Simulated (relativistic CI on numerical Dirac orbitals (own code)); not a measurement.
**Th¹¹⁺: q coefficients and field-shift factors**

Method of calculation: Dirac-Coulomb-Breit CI, separate exchange-only KLI orbitals for each configuration, derivatives by finite differences, unscaled Slater integrals, QED left out (own radial code, finite nucleus).

Configuration list (outside the closed core [Xe] 4f14): 5d¹⁰6s, 5d¹⁰6p, 5d¹⁰6d, 5d¹⁰5f, 5d⁹6s², 5d⁹6s5f, 5d¹⁰6f, 5d⁸6s6p². Levels of other configurations are missing.

With x = (α/α₀)² − 1 an excitation energy changes as ω = ω₀ + qx; K = 2q/ω₀ is the relative enhancement. Terms are leading LS components, so labels can repeat. The field-shift factor is F = δν/δ⟨r²⟩ for the transition from the lowest level.

Lowest level 5d¹⁰6s ²S1/2.

```csv
Level,ω₀ (cm⁻¹),q (cm⁻¹),F (GHz/fm²)
5d¹⁰6p ²P°1/2,160617,39140,-536
5d¹⁰6p ²P°3/2,256036,173200,-594
5d¹⁰5f ²F°5/2,296774,220000,-606
5d¹⁰5f ²F°7/2,302574,224100,-604
5d⁹6s² ²D5/2,477445,-240500,648
5d¹⁰6d ²D3/2,495079,176400,-574
5d¹⁰6d ²D5/2,511519,188500,-567
5d⁹6s² ²D3/2,535459,-189200,664
5d⁹6s5f ⁴P°1/2,725792,-23260,56.6
5d⁹6s5f ⁴P°3/2,732400,-20350,56.8
5d⁹6s5f ⁴P°5/2,743980,-16970,58
5d⁹6s5f ²P°1/2,746419,-15950,35.4
5d⁹6s5f ⁴H°13/2,748400,-20330,60
```

At this charge transitions that keep the count of f electrons are usually good to a few per cent. Levels and lines within the n = 5 or 6 shells can be off by up to 10 % or somewhat more, and those that change n by about 2 %, since core polarisation is missing. Levels that differ in their count of f electrons can be misplaced by several ten thousand cm⁻¹, since the correlation energy of f electrons is missing or only estimated; rates across such gaps can be off by orders of magnitude.

Problem. Which transition from the lowest level has the largest |K|?

Solution. 5d¹⁰5f ²F°5/2 at 296774 cm⁻¹, K = 1.48.
